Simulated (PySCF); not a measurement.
CH₈P₂Si₂.
Geometry (PBE0-D3(BJ)/def2-SVP, Å), atoms numbered from 1 in this order:
```
atom  x, y, z in Å
C1    -2.129    0.109    0.407
Si2   -0.390    0.123   -0.290
P3     0.864    1.937    0.305
Si4    2.424    0.283    0.262
P5     1.002   -1.472    0.580
H6    -2.743    0.886   -0.075
H7    -2.604   -0.869    0.229
H8    -2.113    0.300    1.490
H9    -0.417   -0.056   -1.775
H10    1.093    2.491   -0.992
H11    3.073    0.143   -1.077
H12    3.484    0.404    1.308
H13    0.711   -1.011    1.907
```

Jobs on this species (13 atoms, 72 electrons) with PySCF (density fitting). Hardware of each: one thread, x86-64 server (shared host). Other jobs ran on the host; a repeat could differ by tens of per cent or more.

Problem. Rank these jobs by wall time, shortest first.
A. B3LYP/6-31G*; spin–spin couplings from 13 perturbed nuclei, spin–dipole term for 4 of them; 102 basis functions
B. B3LYP/cc-pVTZ; spin–spin couplings from 13 perturbed nuclei, spin–dipole term for 4 of them; 278 basis functions
C. PBE0-D3(BJ)/def2-SVP, grid level 1; geometry optimisation from a GFN2-xTB start; 126 basis functions

Solution. A (27 s), B (91 s), C (2.5 min).

All jobs:

```csv
level and settings,work,basis functions,SCF cycles,wall time
B3LYP/6-31G*,"spin–spin couplings from 13 perturbed nuclei, spin–dipole term for 4 of them",102,12,27 s
B3LYP/def2-TZVP,"spin–spin couplings from 13 perturbed nuclei, spin–dipole term for 4 of them",227,11,66 s
B3LYP/cc-pVTZ,"spin–spin couplings from 13 perturbed nuclei, spin–dipole term for 4 of them",278,12,91 s
"PBE0-D3(BJ)/def2-SVP, grid level 1",geometry optimisation from a GFN2-xTB start,126,123,2.5 min
```

Problem. What do all jobs in the table cost together?

Solution. About 5.6 min; the longest takes about 45 % of that, and about 5.6 times as long as the shortest.
